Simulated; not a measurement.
The gradient vanishes at this geometry of silacyclobutane (point group Cs).

```xyz
12

C      0.6555     0.2157     0.8265
C      0.8608    -0.7884    -0.3500
Si    -0.9467    -0.4543    -0.7718
C     -0.5360     1.0591     0.2758
H      1.5435     0.7964     1.0940
H      0.3373    -0.3278     1.7209
H      1.5265    -0.3638    -1.1067
H      1.2242    -1.7799    -0.0823
H     -1.8798    -1.3918    -0.0873
H     -1.3879    -0.3079    -2.1884
H     -0.1706     1.8810    -0.3464
H     -1.2268     1.4618     1.0157
```
Charge 0, spin multiplicity 1.

Problem. A frequency calculation with r2SCAN/def2-TZVP, unrestricted follows. What does it show?

Solution. Minimum. Modes (cm⁻¹): 176, 403, 515, 544, 650, 675, 741, 815, 839, 891, 923, 946 (the lowest ones). No other multiplicity that converged ends lower. At this point <S²> = 0.00.
